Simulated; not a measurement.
Consider the silylene formation by 1,1-elimination: `C[SiH](S)CO` → `CCO` + `[SiH]S`.

Computed with an electronic-structure code on PBE0-D4/def2-TZVP structures; ΔE is electronic, products minus reactants. CBS: MP2 limit from def2 TZ/QZ plus the TZ coupled-cluster correction, frozen cores. This one scheme is used for every species. DFT in def2-TZVPP. B3LYP here is the variant with VWN-RPA as its local correlation; programs differ in this. One conformer a species, not always the lowest.

`C[SiH](S)CO`:

Cartesian coordinates in Å:
```
C -0.791 -1.044 1.350
Si -0.349 -0.412 -0.348
S -1.704 1.114 -1.038
C 1.380 0.345 -0.400
O 1.633 1.015 -1.620
H -1.799 -1.464 1.355
H -0.751 -0.241 2.090
H -0.092 -1.825 1.660
H -0.491 -1.467 -1.384
H -1.525 1.911 0.030
H 1.521 1.012 0.465
H 2.131 -0.447 -0.304
H 0.836 1.504 -1.856
```

`CCO`:

Z-matrix (Å, degrees):
```
C
C 1 1.513
H 1 1.092 2 110.6
H 1 1.093 2 110.8 3 120.4
H 1 1.095 2 111.1 3 -120.1
O 2 1.413 1 112.9 3 56.8
H 2 1.099 1 110.2 3 -178.8
H 2 1.093 1 110.3 3 -60.9
H 6 0.961 2 108.2 1 58.8
```

`[SiH]S`:

```xyz
4

Si   -0.012    1.067    0.297
S     0.016   -0.993   -0.182
H    -0.083    1.391   -1.192
H     0.079   -1.465    1.077
```

```tsv
level	ΔE (eV)
B3LYP-D4	1.87
CCSD/def2-TZVPP	1.85
MP2/def2-QZVPP	2.12
MP2/CBS(def2)	2.15
```

(1) What does CCSD(T)/CBS give? (Estimate.)

Largest T1 diagnostic among the species: 0.016.

Answers

(1) The program gave: +1.95 eV. The listed levels differ from it by -0.08, -0.10, 0.17, 0.20 eV.

The D4 term adds +0.20 eV with B3LYP and +0.11 eV with PBE0; it sums over pairs of atoms, weighted by their polarisabilities, and B3LYP, whose exchange is more repulsive, gets the larger term. From PBE to PBE0 (25 % exact exchange), in def2-TZVPP and without D4, ΔE moves by +0.13 eV.

CCSD(T)/CBS has its own doubt, a few kJ/mol and more with outer-core shells, so smaller differences from it don't rank the levels.

Wall times of runs on species here (4 to 13 atoms): PBE0-D4/def2-TZVPP single point (3 runs), 1.4 to 4.3 s each on 2 to 4 threads; B3LYP-D4/def2-TZVPP single point (3 runs), 1.4 to 7 s each on 2 to 4 threads; PBE0-D4/def2-TZVP relaxation (3 runs), 8.5 to 45 s each on 2 to 4 threads; CCSD(T)/def2-QZVPP single point, 27 s on 2 threads; CCSD(T)/def2-TZVPP single point (3 runs), 3.8 s to 4.8 min each on 2 to 4 threads; PBE0-D4/def2-TZVP vibrational analysis (2 runs), 30 to 63 s each on 2 threads. The processor was Arm Neoverse V1 (where recorded). Some hosts were shared with other jobs. The program was a development build.
